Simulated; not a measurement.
Reactions of CH6BFOSi (`BC[SiH](O)F`).

Computed with an electronic-structure code on PBE0-D4/def2-TZVP structures; ΔE is electronic, products minus reactants. CBS: MP2 limit from def2 TZ/QZ plus the TZ coupled-cluster correction, frozen cores. This one scheme is used for every species. DFT in def2-TZVPP. Elements past krypton have def2 core potentials. For Ga, Ge, I outer-core shells are correlated without core-valence functions, which leaves a few kJ/mol of doubt a bond. Scalar relativity is left out up to krypton. One conformer a species, not always the lowest. Close contacts that the SMILES don't draw, and that count in the energies: I···B 2.50 Å in `BCI`.

```json
{"reaction": "`BC[SiH](O)F` + `C[N]([GeH3])[SiH2]O` → `CN([SiH2]O)[SiH](O)F` + `B[CH2][GeH3]`", "CCSD/CBS(def2) (kJ/mol)": "-55", "ωB97X-V (kJ/mol)": "-52", "PBE-D4 (kJ/mol)": "-51", "CCSD(T)/CBS(def2) (kJ/mol)": "-55"}
{"reaction": "`BC[SiH](O)F` + `C=N` → `C=N[SiH](O)F` + `BC`", "CCSD/CBS(def2) (kJ/mol)": "-33", "ωB97X-V (kJ/mol)": "-32", "PBE-D4 (kJ/mol)": "-25", "CCSD(T)/CBS(def2) (kJ/mol)": "-31"}
{"reaction": "`BC[SiH](O)F` + `C=C[SiH](O)I` → `C=C[Si@@H](O)[Si@@H](O)F` + `BCI`", "CCSD/CBS(def2) (kJ/mol)": "163", "ωB97X-V (kJ/mol)": "163", "PBE-D4 (kJ/mol)": "140", "CCSD(T)/CBS(def2) (kJ/mol)": "158"}
{"reaction": "`BC[SiH](O)F` + `[SH][GaH][Cl]` → `B[S][GaH][Cl]` + `C[SiH](O)F`", "CCSD/CBS(def2) (kJ/mol)": "-68", "ωB97X-V (kJ/mol)": "-66", "PBE-D4 (kJ/mol)": "-71", "CCSD(T)/CBS(def2) (kJ/mol)": "-70"}
{"reaction": "`BC[SiH](O)F` + HCl → `BC[SiH](F)Cl` + H₂O", "CCSD/CBS(def2) (kJ/mol)": "6", "ωB97X-V (kJ/mol)": "7", "PBE-D4 (kJ/mol)": "1", "CCSD(T)/CBS(def2) (kJ/mol)": "4"}
{"reaction": "`BC[SiH](O)F` + H₂ → `BC[SiH2]O` + H–F", "CCSD/CBS(def2) (kJ/mol)": "139", "ωB97X-V (kJ/mol)": "143", "PBE-D4 (kJ/mol)": "136", "CCSD(T)/CBS(def2) (kJ/mol)": "140"}
{"reaction": "`BC[SiH](O)F` → `OC([SiH3])BF`", "CCSD/CBS(def2) (kJ/mol)": "235", "ωB97X-V (kJ/mol)": "219", "PBE-D4 (kJ/mol)": "199", "CCSD(T)/CBS(def2) (kJ/mol)": "232"}
{"reaction": "`BC[SiH](O)F` + `OCCO` → `BOCCO` + `C[SiH](O)F`", "CCSD/CBS(def2) (kJ/mol)": "-124", "ωB97X-V (kJ/mol)": "-122", "PBE-D4 (kJ/mol)": "-118", "CCSD(T)/CBS(def2) (kJ/mol)": "-124"}
{"reaction": "`BC[SiH](O)F` → `CB(F)[SiH2]O`", "CCSD/CBS(def2) (kJ/mol)": "63", "ωB97X-V (kJ/mol)": "54", "PBE-D4 (kJ/mol)": "40", "CCSD(T)/CBS(def2) (kJ/mol)": "62"}
{"reaction": "`BC[SiH](O)F` + `C[SiH2]N` → `BN[SiH2]C` + `C[SiH](O)F`", "CCSD/CBS(def2) (kJ/mol)": "-125", "ωB97X-V (kJ/mol)": "-124", "PBE-D4 (kJ/mol)": "-124", "CCSD(T)/CBS(def2) (kJ/mol)": "-126"}
```

Largest T1 diagnostic: 0.013, for `B[S][GaH][Cl]`.

Wall times of runs on species here (2 to 15 atoms): PBE-D4/def2-TZVPP single point (25 runs), 0.1 to 8 s each on 2 to 4 threads, plus one NVIDIA H100 GPU for 3 of the runs; wB97X-V/def2-TZVPP single point (25 runs), 0.15 to 17 s each on 2 to 4 threads, plus one NVIDIA H100 GPU for 3 of the runs; PBE0-D4/def2-TZVP relaxation (25 runs), 0.15 s to 6.6 min each on 2 to 4 threads, plus one NVIDIA H100 GPU for 3 of the runs; PBE0-D4/def2-TZVP vibrational analysis (18 runs), 0.15 s to 5.1 min each on 2 to 4 threads. They ran on various AMD EPYC, Arm Neoverse and Intel Xeon processors (where recorded). Some hosts and some GPUs were shared, and the program was a development build.
